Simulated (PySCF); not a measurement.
Here is a job for PySCF.
```python
from pyscf import gto, scf, dft

mol = gto.M(
    atom='''
Cl   -2.712040    0.848324    0.367754
B    -1.236497    0.007581    0.008625
N    -1.254505   -1.298651   -0.539166
B    -0.062099   -2.006280   -0.841216
N     1.172253   -1.358720   -0.575048
B     1.235073   -0.053597   -0.027919
Cl    2.760363    0.712867    0.286840
N     0.019134    0.618165    0.259191
H    -2.153273   -1.724722   -0.713914
H     2.043289   -1.828598   -0.775964
H     0.047945    1.549004    0.649484
''',
    basis='sto-3g',
    charge=0,
    spin=1,
    verbose=3,
)

mf = dft.ROKS(mol)
mf.xc = 'lda,vwn'
mf.kernel()
```

Q: What does this run give for the <S^2>, total energy, dipole moment, nuclear repulsion energy, number of basis functions, Mulliken (on the basis functions themselves) charges in atom order?

A: 
- <S^2>: 0.750
- total energy: -1142.9929 Eh
- dipole moment: 1.96 D
- nuclear repulsion energy: 432.6652 Eh
- number of basis functions: 51
- Mulliken (on the basis functions themselves) charges in atom order: Cl1 -0.21, B2 0.35, N3 -0.42, B4 0.25, N5 -0.42, B6 0.35, Cl7 -0.21, N8 -0.41, H9 0.24, H10 0.24, H11 0.25

These values belong to the state on which the SCF converged, which isn't shown to be the lowest.
